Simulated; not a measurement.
Consider the redistribution: `[CH3][GeH]([CH3])[CH3]` + `B[SiH2]OCC` → `[BH2][GeH]([CH3])[CH3]` + `CCO[SiH2]C`.

Computed with an electronic-structure code on PBE0-D4/def2-TZVP structures; ΔE is electronic, products minus reactants. CCSD(T)/CBS adds triple-zeta CCSD(T) − MP2 to the extrapolated MP2 energy (def2 sets, frozen cores). Functionals use def2-TZVPP. For Ge outer-core shells are correlated without core-valence functions, which leaves a few kJ/mol of doubt a bond. Scalar relativity is left out up to krypton. One conformer a species, not always the lowest.

Problem. Is it downhill or uphill in electronic energy at CCSD(T)/CBS, and by how much? (Estimate.)

Solution. The calculation gave: Downhill: ΔE = -25.9 kJ/mol.

Problem. What do these levels give: r2SCAN-D4, B2PLYP, r2SCAN, HF/def2-TZVPP, SCS-MP2/def2-TZVPP, MP2/def2-QZVPP? (Estimate.)

Solution. Computed: r2SCAN-D4 -25.1, B2PLYP -24.1, r2SCAN -25.1, HF/def2-TZVPP -23.6, SCS-MP2/def2-TZVPP -23.3, MP2/def2-QZVPP -26.1 kJ/mol.

Largest T1 diagnostic among the species: 0.011.

Wall-clock times of runs on species here: PBE0-D4/def2-TZVP vibrational analysis (2 runs), 2.5 to 3.8 min each. They ran on 4 threads of Intel Xeon Platinum 8488C (where recorded). Some shared hosts; development build.
